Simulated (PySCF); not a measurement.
Electron correlation in Po⁷¹⁺ (polonium, charge +71)

[Ne] 3s2 3p1, 2P determinant. Calculation: PySCF 2.14, in an uncontracted even-tempered set (17 s from 22 bohr⁻², ratio 2.5; 12 p from 29 bohr⁻², ratio 2.5; 4 d from 110 bohr⁻², ratio 2.7; 4 f from 160 bohr⁻², ratio 2.7); scalar relativity by spin-free X2C-1e. Frozen: 1s2; 11 electrons correlated; the 17 highest virtual orbitals of each spin left out.

```json
{"level": "CCSD", "correlation energy (mhartree)": "-527.91"}
{"level": "(T)", "correlation energy (mhartree)": "-0.27"}
{"level": "CCSD(T)", "correlation energy (mhartree)": "-528.18"}
```

Diagnostics: T1 = 0.00018, D1 = 0.0008, largest double amplitude 0.023.

Q: Is a single reference adequate?

A: Yes, within this model without spin-orbit coupling: T1 lies below 0.03 and no double amplitude reaches 0.07.

At this charge the one-electron X2C treatment keeps the bare 1/r₁₂, with no two-electron picture change or Breit term. The effect here is smaller than on the frozen 1s shell; and a scalar Hamiltonian misses the large spin-orbit splitting of the p shells.
